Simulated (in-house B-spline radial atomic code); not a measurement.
The numbers below are computed, except where a source is named.
Extrapolating the RPA correlation energy in partial waves: Fr+

All-electron RPA on PBE orbitals from an all-electron radial atomic-structure program (B-spline basis), scalar-relativistic (spin-free one-electron X2C), finite nucleus, configuration [Xe] 4f14 5d10 6s2 6p6. Without the two-electron picture change, the correlation of inner shells comes somewhat too large for so heavy an element. Spin-orbit coupling, left out, splits p levels strongly here. With empty states up to angular momentum L the sums are:

| L | E_c(L) (hartree) |
| --- | --- |
| 5 | -6.649668 |
| 6 | -7.078845 |
| 7 | -7.311958 |
| 8 | -7.444725 |
| 9 | -7.523371 |

For large l each further wave adds A/(l + 1/2)⁴, because the basis must build the cusp where two electrons meet.

**Question.** Estimate the limit from L = 8 and L = 9.

**Answer.** Wave 9 adds -0.078646, against a sum of (l + 1/2)⁻⁴ of 1.22774e-04, so A = -640.58. The sum over l > 9 is ζ(4, 10.5) = 3.3168e-04, close to 1/(3 × 10³) = 3.3333e-04. The tail is -0.212467 and the limit -7.73584 hartree.

**Question.** How good is the estimate?

**Answer.** A run to L = 11 sums to -7.60338 and extrapolates to -7.70858 hartree, 11.19 millihartree from the run before, so it has not settled and is itself too deep. The estimate differs from that by -27.26 millihartree, while the bare sum at L = 9 misses 185.2 millihartree (2.4 %).

Run times: 7 timed runs behind this took 6.7 to 12 s of wall time each (median 9.4 s), on one thread of Arm Neoverse N1. The hosts were shared with other jobs.
